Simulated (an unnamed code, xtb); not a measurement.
**C4H5BN2O: 11 structures ranked**

11 gas-phase structures of C4H5BN2O, from a drawn sample of its isomers (lower ones may exist). Each was relaxed with GFN2-xTB; where two conformers were screened, the lower at r2SCAN-D4/def2-SVP is listed:

A. `Bc1cnc(C=O)[nH]1`, a singlet
B. `Bn1ccnc1C=O`, a singlet
C. `Bc1nc(C=O)c[nH]1`, a singlet
D. `Bc1nc[nH]c1C=O`, a singlet
E. `Bc1ncc(C=O)[nH]1`, a singlet
F. `Bn1cnc(C=O)c1`, a singlet
G. `Bc1nccn1C=O`, a singlet
H. `Bn1cncc1C=O`, a singlet
I. `Bc1[nH]cnc1C=O`, a singlet
J. `Bc1cn(C=O)cn1`, a singlet
K. `Bc1cncn1C=O`, a singlet

Task: Estimate their order in r2SCAN-D4/def2-SVP energy at these geometries, lowest first.

Result: Calculated order at r2SCAN-D4/def2-SVP: H (0.0), F (0.0), B (1.2), A (8.6), K (10.8), I (11.8), E (12.1), C (12.7), D (13.6), G (14.5), J (16.5) kcal/mol. Less than 1 kcal/mol parts H and F; I and E; E and C; C and D; D and G, so the order within those pairs means little. CCSD(T)/def2-SVP + ΔMP2/def2-TZVPP after further relaxation puts F lowest instead.

Energies above the lowest of each column, in kcal/mol; the last columns are at PBE0-D3(BJ)/def2-SVP geometries and were run for some of them only (a dash: not run or not comparable):

```json
{"structure": "H", "GFN2-xTB": "0.9", "HF/STO-3G": "3.6", "r2SCAN-D4/def2-SVP": "0.0", "PBE0-D3(BJ)/def2-SVP": "0.5", "CCSD(T)/def2-SVP + ΔMP2/def2-TZVPP": "1.6"}
{"structure": "F", "GFN2-xTB": "0.0", "HF/STO-3G": "0.0", "r2SCAN-D4/def2-SVP": "0.0", "PBE0-D3(BJ)/def2-SVP": "0.0", "CCSD(T)/def2-SVP + ΔMP2/def2-TZVPP": "0.0"}
{"structure": "B", "GFN2-xTB": "2.2", "HF/STO-3G": "3.5", "r2SCAN-D4/def2-SVP": "1.2", "PBE0-D3(BJ)/def2-SVP": "1.8", "CCSD(T)/def2-SVP + ΔMP2/def2-TZVPP": "2.9"}
{"structure": "A", "GFN2-xTB": "17.4", "HF/STO-3G": "22.3", "r2SCAN-D4/def2-SVP": "8.6", "PBE0-D3(BJ)/def2-SVP": "9.5", "CCSD(T)/def2-SVP + ΔMP2/def2-TZVPP": "12.5"}
{"structure": "K", "GFN2-xTB": "11.2", "HF/STO-3G": "20.8", "r2SCAN-D4/def2-SVP": "10.8", "PBE0-D3(BJ)/def2-SVP": "11.0", "CCSD(T)/def2-SVP + ΔMP2/def2-TZVPP": "13.5"}
{"structure": "I", "GFN2-xTB": "19.4", "HF/STO-3G": "23.4", "r2SCAN-D4/def2-SVP": "11.8", "PBE0-D3(BJ)/def2-SVP": "12.3", "CCSD(T)/def2-SVP + ΔMP2/def2-TZVPP": "15.3"}
{"structure": "E", "GFN2-xTB": "18.8", "HF/STO-3G": "24.9", "r2SCAN-D4/def2-SVP": "12.1", "PBE0-D3(BJ)/def2-SVP": "–", "CCSD(T)/def2-SVP + ΔMP2/def2-TZVPP": "–"}
{"structure": "C", "GFN2-xTB": "20.2", "HF/STO-3G": "23.8", "r2SCAN-D4/def2-SVP": "12.7", "PBE0-D3(BJ)/def2-SVP": "–", "CCSD(T)/def2-SVP + ΔMP2/def2-TZVPP": "–"}
{"structure": "D", "GFN2-xTB": "20.9", "HF/STO-3G": "26.6", "r2SCAN-D4/def2-SVP": "13.6", "PBE0-D3(BJ)/def2-SVP": "–", "CCSD(T)/def2-SVP + ΔMP2/def2-TZVPP": "–"}
{"structure": "G", "GFN2-xTB": "13.7", "HF/STO-3G": "23.1", "r2SCAN-D4/def2-SVP": "14.5", "PBE0-D3(BJ)/def2-SVP": "–", "CCSD(T)/def2-SVP + ΔMP2/def2-TZVPP": "–"}
{"structure": "J", "GFN2-xTB": "15.3", "HF/STO-3G": "23.1", "r2SCAN-D4/def2-SVP": "16.5", "PBE0-D3(BJ)/def2-SVP": "–", "CCSD(T)/def2-SVP + ΔMP2/def2-TZVPP": "–"}
```

Every level run on F puts it lowest or level with the lowest. CCSD(T)/def2-SVP + ΔMP2/def2-TZVPP orders those it was run on as F (0.0), H (1.6), B (2.9), A (12.5), K (13.5), I (15.3) kcal/mol. Less than 1 kcal/mol parts A and K, so the order within that pair means little. Flexible structures stand in one conformer each, not always the lowest. Frequencies (GFN2-xTB) were run for A, B, F, H, I, K alone. ΔMP2 is the change of the MP2 energy from the smaller to the larger basis.

Over these structures GFN2-xTB departs from r2SCAN-D4/def2-SVP by 3.7 kcal/mol on average once a common shift is removed. The r2SCAN-D4/def2-SVP energy: about 1.5 s on a shared host (unnamed code).

Hardware used for the timed runs behind this: 2 threads of Intel Xeon 6975P-C (Granite Rapids). The machines were shared with other jobs. The unnamed code was a development build.
